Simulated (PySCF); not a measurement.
Isomers of C5H7B, mass 78.064 u with the commonest isotopes. Computed with PBE0-D3(BJ)/def2-SVP geometry optimisation, gas phase in PySCF. One conformer each, none proved a minimum here; rigid rotors.

Question: Order these by rotational constant B, largest first.
A. `[BH2:1][C:2]1=[CH:3][C:4]/1=[CH:5]/[CH3:6]` with H–B1–C2–C3 -103° and 80°
B. `[CH:1]#[C:2][C:3](=[CH2:4])[BH:5][CH3:6]` with C2–C3–B5–C6 0°
C. `BC(=C)C#CC`

Answer: B (3169 MHz), A (2710 MHz), C (1751 MHz).

Question: Order these by rotational constant A, largest first.
A. `[CH:1]#[C:2][C:3](=[CH2:4])[BH:5][CH3:6]` with C2–C3–B5–C6 0°
B. `[BH2:1][C:2]1=[CH:3][C:4]/1=[CH:5]/[CH3:6]` with H–B1–C2–C3 -103° and 80°
C. `C=C(C#CC)B`

Answer: C (9631 MHz), B (6217 MHz), A (4296 MHz).

Question: Order these by radius of gyration √(Σ m r²/M), smallest first.
A. `[CH:1]#[C:2][C:3](=[CH2:4])[BH:5][CH3:6]` with C2–C3–B5–C6 0°
B. `[BH2:1][C:2]1=[CH:3][C:4]/1=[CH:5]/[CH3:6]` with H–B1–C2–C3 -103° and 80°
C. `BC(=C)C#CC`

Answer: B (1.840 Å), A (1.879 Å), C (2.085 Å).

```json
{"SMILES": "BC1=CC/1=C/C", "point group": "–", "Ia (u·Å²)": "81.29", "Ib (u·Å²)": "186.49", "Ic (u·Å²)": "260.58", "κ": "-0.64", "μa (D)": "1.05", "μb (D)": "0.52", "μc (D)": "0.12"}
{"SMILES": "BC(=C)C#CC", "point group": "–", "Ia (u·Å²)": "52.48", "Ib (u·Å²)": "288.56", "Ic (u·Å²)": "337.85", "κ": "-0.94", "μa (D)": "0.84", "μb (D)": "1.07", "μc (D)": "0.02"}
{"SMILES": "C#CC(=C)BC", "point group": "–", "Ia (u·Å²)": "117.64", "Ib (u·Å²)": "159.50", "Ic (u·Å²)": "274.05", "κ": "0.08", "μa (D)": "0.18", "μb (D)": "0.23", "μc (D)": "0.08"}
```

Time and hardware: 3 timed runs behind this (PBE0-D3(BJ)/def2-SVP geometry optimisation; inputs of 13 atoms) took 37 to 64 s of wall time each, on one thread of Arm Neoverse V1. The hosts were shared with other jobs, which can slow a run.
